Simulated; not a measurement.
Single points on Pd19C (relaxed from a model of CPd19 flat piece, whose bonding it doesn't keep).

```yaml
crystal:
  periodic: [false, false, false]
  atoms:
    - {symbol: C, position_ang: [-0.746713, -1.992500, 0.662326]}
    - {symbol: Pd, position_ang: [-2.130926, -1.378842, 1.898699]}
    - {symbol: Pd, position_ang: [-2.587363, -0.426656, -0.834645]}
    - {symbol: Pd, position_ang: [-2.082424, 1.146489, 1.240296]}
    - {symbol: Pd, position_ang: [-2.480699, 2.306186, -1.232963]}
    - {symbol: Pd, position_ang: [-2.019964, -3.364440, 0.026326]}
    - {symbol: Pd, position_ang: [-0.262363, -1.790001, -1.236891]}
    - {symbol: Pd, position_ang: [-0.340276, 0.913441, -1.131692]}
    - {symbol: Pd, position_ang: [0.203582, 2.347187, 1.205365]}
    - {symbol: Pd, position_ang: [-1.971947, 3.732573, 0.976460]}
    - {symbol: Pd, position_ang: [0.147174, -4.494692, -1.103199]}
    - {symbol: Pd, position_ang: [0.674847, -3.157019, 1.182584]}
    - {symbol: Pd, position_ang: [0.307450, -0.386674, 1.191518]}
    - {symbol: Pd, position_ang: [1.796850, 2.225464, -1.699041]}
    - {symbol: Pd, position_ang: [-0.232173, 3.776467, -1.001275]}
    - {symbol: Pd, position_ang: [2.243233, -2.893351, -1.112154]}
    - {symbol: Pd, position_ang: [2.824167, -1.364057, 1.055992]}
    - {symbol: Pd, position_ang: [2.016466, -0.327238, -1.247550]}
    - {symbol: Pd, position_ang: [2.525322, 1.259932, 0.819663]}
    - {symbol: Pd, position_ang: [2.099059, 3.817031, 0.363581]}
basis:
  gaussian: {orbitals: def2-TZVP, fitting: {mean_field: def2-universal-jkfit}}
hamiltonian: {xc: pbe0, dispersion: d4}
scf: {omitted_lower_state_checks: [starts]}
output: {orbitals: {seedname: orbitals}}
```

The file start.molden holds the orbitals of an earlier run on this structure, at another level or in another basis.

```sh
$ dft run in.yaml --threads 4 --pin off --events-out ev --progress --plain --max-ram 66560MiB --backend cuda --devices 0, --max-vram 37GiB
```

It prints (some lines left out):

```
Functional definition: PBE0
4920 factors; integrals over basis functions are off by at most 2.4e-1 eV
mean field evaluation 1: about -67123.6273 eV, gradient 1.7e2 eV
mean field evaluation 2: about -60855.4903 eV, gradient 1.8e3 eV
mean field evaluation 4: about -65353.1131 eV, gradient 8.4e2 eV
mean field evaluation 8: about -67176.6058 eV, gradient 4.2e-1 eV
mean field -67176.60002489 eV, -2468.6945169798 hartree, gradient 2.2e-5 eV, S^2 0.000000; 0 other end points of the search recorded, 0 dependent functions left out
reference -67176.60008336 eV, -2468.6945191286 hartree; 174, 174 occupied and 617, 617 virtual orbitals, 4920 factors
Total energy: -67179.64534661 eV, -2468.8064304888 hartree
Checks for a lower state left out: starts
```

Run time 21 s (4 threads of AMD EPYC 7R13 on a shared host and a share (37 GiB) of an NVIDIA H100 80GB HBM3), peak host memory 1.3 GiB.

As the first input, with `gaussian: {orbitals: def2-SVP, initial_orbitals: start.molden}`, `correlation: {method: mp2}` and without the key `hamiltonian` (abridged; 45 s):

```
Functional definition: HF
mean field evaluation 16: about -66685.0707 eV, gradient 2.5e-6 eV
mean field -66685.07070933 eV, -2450.6311478035 hartree, gradient 3.2e-6 eV, S^2 0.000000; unrestricted orbitals would lower it
mean field evaluation 32: about -66685.4317 eV, gradient 1.5e0 eV
unrestricted determinant -66690.38427343 eV, -2450.8264176824 hartree, S^2 5.3391
1 core orbitals not correlated: weight in the atoms' cores, before any rotation towards them, 1.000 or more for the frozen orbitals, at most 0.000 for the correlated occupied ones
second order -230.50198807 eV of doubles, -0.00000000 eV of singles
Total energy: -66915.57269740 eV, -2459.1019396250 hartree
Checks for a lower state left out: starts
```

As the first input, with `gaussian: {orbitals: def2-SVP, fitting: {mean_field: def2-universal-jkfit}, initial_orbitals: start.molden}` (abridged; 13 s):

```
Functional definition: PBE0
mean field -67158.23029588 eV, -2468.0194418901 hartree, gradient 2.8e-5 eV, S^2 0.000000
Total energy: -67161.27561645 eV, -2468.1313553570 hartree
Checks for a lower state left out: starts
```

As the first input, with `gaussian: {orbitals: def2-TZVP, fitting: {mean_field: def2-universal-jkfit}, initial_orbitals: start.molden}`, `hamiltonian: {xc: r2scan, dispersion: d4}` (abridged; 18 s):

```
Functional definition: r2SCAN
mean field evaluation 16: about -67214.6129 eV, gradient 4.1e-6 eV
mean field -67214.61292477 eV, -2470.0914652844 hartree, gradient 4.1e-6 eV, S^2 0.000000
Total energy: -67215.39286158 eV, -2470.1201274334 hartree
Checks for a lower state left out: starts
```

First input, but with `gaussian: {orbitals: def2-TZVP, fitting: {mean_field: def2-universal-jkfit}, initial_orbitals: start.molden}`, `hamiltonian: {xc: pbe, dispersion: d4}`, `output: {forces: true, orbitals: {seedname: orbitals}}` (abridged; 16 s):

```
Functional definition: PBE
mean field evaluation 16: about -67202.0327 eV, gradient 1.5e-4 eV
mean field -67202.03270874 eV, -2469.6291508725 hartree, gradient 3.2e-6 eV, S^2 0.000000
Total energy: -67205.43236125 eV, -2469.7540857978 hartree
Atom 0 force    -0.068192     0.071795     0.092356 eV/Å
Atom 1 force    -0.091011     0.197724     0.291007 eV/Å
Atom 2 force    -0.037119    -0.019169    -0.027744 eV/Å
Atom 3 force    -0.076577    -0.095934     0.174921 eV/Å
Atom 4 force    -0.434062     0.143512    -0.365212 eV/Å
Atom 5 force    -0.897920    -0.601082    -0.031553 eV/Å
Atom 6 force     0.115030     0.217681    -0.248105 eV/Å
Atom 7 force     0.042246    -0.099303    -0.002413 eV/Å
Atom 8 force    -0.009786    -0.098324     0.122909 eV/Å
Atom 9 force    -0.173948     0.323548     0.216180 eV/Å
Atom 10 force     0.169582    -0.392137    -0.253688 eV/Å
Atom 11 force     0.304018    -0.022566     0.317692 eV/Å
Atom 12 force     0.035602    -0.026224     0.010790 eV/Å
Atom 13 force     0.146353     0.098205    -0.178149 eV/Å
Atom 14 force     0.087596     0.204946    -0.129393 eV/Å
Atom 15 force     0.264147    -0.188341    -0.196793 eV/Å
Atom 16 force     0.193454    -0.030508     0.181918 eV/Å
Atom 17 force     0.091112     0.086075    -0.122125 eV/Å
Atom 18 force     0.155908    -0.040612     0.115288 eV/Å
Atom 19 force     0.183568     0.270714     0.032115 eV/Å
Dipole moment:    -0.139667    -0.129012     0.120559 e Å
Checks for a lower state left out: starts
```

The first input with `gaussian: {orbitals: def2-TZVP, fitting: {mean_field: def2-universal-jkfit}, initial_orbitals: start.molden}`, `hamiltonian: {xc: {name: BLYP}, dispersion: d4}` (abridged; 16 s):

```
Functional definition: BLYP
mean field evaluation 16: about -67174.1048 eV, gradient 1.5e-4 eV
mean field -67174.10483405 eV, -2468.6028204077 hartree, gradient 2.9e-6 eV, S^2 0.000000
Total energy: -67180.89184065 eV, -2468.8522382997 hartree
Checks for a lower state left out: starts
```

As the first input, with `gaussian: {orbitals: def2-SVP, fitting: {mean_field: def2-universal-jkfit}, initial_orbitals: start.molden}`, `hamiltonian: {xc: pbe, dispersion: d4}` (abridged; 11 s):

```
Functional definition: PBE
mean field evaluation 16: about -67182.8323 eV, gradient 6.7e-5 eV
mean field -67182.83226618 eV, -2468.9235476228 hartree, gradient 2.6e-6 eV, S^2 0.000000
Total energy: -67186.23191683 eV, -2469.0484824800 hartree
Checks for a lower state left out: starts
```

Geometry: r2SCAN-D4/def2-SVP, loosely relaxed.

In the def2 sets Pd takes a core potential; there is no spin–orbit coupling. Correlated methods freeze 1 core orbital; core or outer-core shells of Pd are correlated, in sets that lack core-valence functions. Single mean-field runs in def2-SVP, def2-TZVP are fitted with def2-universal-jkfit. The restricted singlet is unstable towards broken spin symmetry in Hartree–Fock (as tested in another run); at PBE0-D4/def2-TZVP, PBE0-D4/def2-SVP, r2SCAN-D4/def2-TZVP, PBE-D4/def2-TZVP and others this wasn't settled. The geometry of the charge 0 singlet is only loosely relaxed. At MP2/def2-SVP the restricted singlet (for correlated methods, its reference) is unstable: a solution with broken spin symmetry lies lower.
